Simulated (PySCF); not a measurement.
The aim was a calculation of C₆H₇, charge +1, singlet, geometry from GFN2-xTB (a state made from the parent by changing its charge) with PySCF with HF/3-21G.

The PySCF input:
```python
from pyscf import gto, scf

mol = gto.Mole()
mol.atom = '''
C    -0.78987311   -1.14159049    0.06111148
C     0.56046502   -1.29367047    0.22561054
C     1.40035903   -0.17551598    0.17286881
C     0.89539825    1.11119779   -0.04588995
C    -0.45024024    1.29702185   -0.21419859
C    -1.37617678    0.17248506   -0.16988361
H    -1.45061302   -1.99634301    0.09942031
Hh     0.98628658   -2.27117768    0.39633386
H     2.46545691   -0.30901153    0.30435096
H     1.57421795    1.95025323   -0.08024965
H    -0.85430503    2.28523317   -0.38395338
H    -2.16951941    0.36691078    0.57358255
H    -1.99111696    0.15456846   -1.08719675
'''
mol.basis = '3-21g'
mol.charge = 1
mol.spin = 0
mol.verbose = 4
mol.build()

mf = scf.RHF(mol)
mf.kernel()
```

It wrote (shortened):

```
Traceback (most recent call last):
  File "input.py", line 23, in <module>
  File "site-packages/pyscf/gto/mole.py", line 2558, in build
  File "site-packages/pyscf/gto/mole.py", line 394, in format_atom
  File "site-packages/pyscf/gto/mole.py", line 394, in <listcomp>
  File "site-packages/pyscf/gto/mole.py", line 373, in str2atm
  File "site-packages/pyscf/data/elements.py", line 1218, in _atom_symbol
RuntimeError: Unsupported atom symbol HH
```

Task: Why isn't this the intended calculation, and what should change?

Result: The element symbol of atom 8 was typed as Hh. The program stops before any SCF cycle: `RuntimeError: Unsupported atom symbol HH`. Mend: type H.
```diff
 mol.atom = '''
-C    -0.78987311   -1.14159049    0.06111148
-C     0.56046502   -1.29367047    0.22561054
-C     1.40035903   -0.17551598    0.17286881
-C     0.89539825    1.11119779   -0.04588995
-C    -0.45024024    1.29702185   -0.21419859
-C    -1.37617678    0.17248506   -0.16988361
-H    -1.45061302   -1.99634301    0.09942031
-Hh     0.98628658   -2.27117768    0.39633386
-H     2.46545691   -0.30901153    0.30435096
-H     1.57421795    1.95025323   -0.08024965
-H    -0.85430503    2.28523317   -0.38395338
-H    -2.16951941    0.36691078    0.57358255
-H    -1.99111696    0.15456846   -1.08719675
+    C    -0.789873   -1.141590    0.061111
+    C     0.560465   -1.293670    0.225611
+    C     1.400359   -0.175516    0.172869
+    C     0.895398    1.111198   -0.045890
+    C    -0.450240    1.297022   -0.214199
+    C    -1.376177    0.172485   -0.169884
+    H    -1.450613   -1.996343    0.099420
+    H     0.986287   -2.271178    0.396334
+    H     2.465457   -0.309012    0.304351
+    H     1.574218    1.950253   -0.080250
+    H    -0.854305    2.285233   -0.383953
+    H    -2.169519    0.366911    0.573583
+    H    -1.991117    0.154568   -1.087197
 '''
```
The mended run converges to -229.72017 Eh.
